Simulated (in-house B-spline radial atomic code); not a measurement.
RPA and G0W0 on PBE0: Lv V (Lv4+)

Configuration [Rn] 5f14 6d10 7s2, mean-field start PBE0. Computed with an all-electron radial atomic-structure program (B-spline basis): all electrons, scalar-relativistic (spin-free one-electron X2C), finite nucleus, each spin shell either full or empty, empty states to l = 9 with an (l + 1/2)⁻⁴ tail; G0W0 by contour deformation at full frequency.

The configuration is carried over from the isoelectronic series.

Without the two-electron picture change, the correlation of inner shells comes somewhat too large for so heavy an element.

Command:
```bash
python run_gw.py task.json out
```
Settings (radii: box in bohr, nucleus in fm):
```
Z                        116
electrons                112
configuration            [Rn] 5f14 6d10 7s2
hamiltonian              x2c
method                   pbe0
lmax                     9
rms_radius               6.12259
spin_polarised           False
box_radius               11.96
intervals                66
ion_configuration        [Rn] 5f14 6d10 7s1
```

Run time, properties included: 14 s on 1 thread of AMD EPYC 9R45 96-Core Processor, on a shared host.

Energies (hartree):

```json
{"term": "mean-field total", "value": "-51791.42989"}
{"term": "Hartree-Fock functional on these orbitals", "value": "-51774.25569"}
{"term": "direct second order", "value": "-12.476"}
{"term": "second-order exchange", "value": "2.9816"}
{"term": "SOSEX correction", "value": "2.8385"}
```

Task: What is the RPA correlation energy, and what remains with SOSEX?

Result: RPA gives -11.08 hartree (-2.69 eV per electron); RPA + SOSEX gives -8.2417, and the second-order doubles -9.4939 hartree (no singles). RPA lacks exchange-type terms and so overcorrelates at short range.

Quasi-particle levels (eV):

```tsv
level	occupied	mean field	Σx - vxc	Σc	QP weight	G0W0
7s	yes	-58.04	-2.91	?	?	?
6d	yes	-65.54	-5.31	-0.53	0.953	-71.38
5f	yes	-167.71	-13.26	5.00	0.881	-175.97
7p	no	-35.80	4.19	-1.40	0.974	-33.00
```

G0W0 = mean field + (Σx - vxc) + Σc, with Σc (partial-wave tail included) taken at the quasi-particle energy. Only the outer levels were computed. Levels of low weight are left out.

Task: Where does G0W0 put 7s?

Result: At -62.97 eV, with Σc = -2.02 eV and a quasi-particle weight of 0.966.

Task: What does it cost to remove one electron (to [Rn] 5f14 6d10 7s1) by differences of total energies, each species on its own start (correlation terms add to the Hartree-Fock functional)?

Result: PBE0 62.15 eV, Hartree-Fock functional 60.44 eV, + RPA 62.81 eV, + RPA + SOSEX 62.36 eV, + second order 63.90 eV.
